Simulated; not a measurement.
Program: an electronic-structure code. Geometries: PBE0-D4/def2-TZVP. ΔE: electronic, gas phase. CCSD(T)/CBS is the MP2 limit (def2-TZVPP, def2-QZVPP) plus CCSD(T) − MP2 in def2-TZVPP, frozen cores. This one scheme is used for every species. Functionals use def2-TZVPP. HSE06 is defined as in plane-wave codes. Each species was taken in one conformer, which may not be the lowest.

Reaction (formal exchange of groups at a B–N bond): `N=CBN` + BH₃ → `BBC=N` + NH₃

CCSD(T)/CBS gives +147.6 kJ/mol.

Question: Another level gave +144.7 kJ/mol. Which?
A. ωB97M-V/def2-TZVPP
B. ωB97X-V/def2-TZVPP
C. PBE-D4/def2-TZVPP
D. HSE06-D4/def2-TZVPP

Answer: B. ωB97X-V 144.7, ωB97M-V 149.2, HSE06-D4 136.5, PBE-D4 128.1 kJ/mol.

Largest T1 diagnostic among the species: 0.015.

At CCSD(T), def2-SVP lies +24.8 kJ/mol from the extrapolated value and def2-TZVPP +4.0 kJ/mol. From BLYP to BHLYP (50 % exact exchange), in def2-TZVPP and without D4, ΔE moves by +14.7 kJ/mol. Leaving LDA and LC-ωPBE aside and taking each functional with its dispersion term where it has one, the values, not all of them listed here, spread over 24.9 kJ/mol, from B97M-V to BHLYP-D4. LDA lies +5.3 kJ/mol from PBE without D4.

CCSD(T)/CBS has its own doubt, a few kJ/mol and more with outer-core shells, so smaller differences from it don't rank the levels.

Wall-clock times of runs on species here (4 to 9 atoms): HSE06-D4/def2-TZVPP single point, 0.45 s; PBE0-D4/def2-TZVP vibrational analysis (4 runs), 3.5 s to 2.7 min each. They ran on 2 threads of various AMD EPYC and Arm Neoverse processors (where recorded). Some hosts were shared with other jobs. The program was a development build.
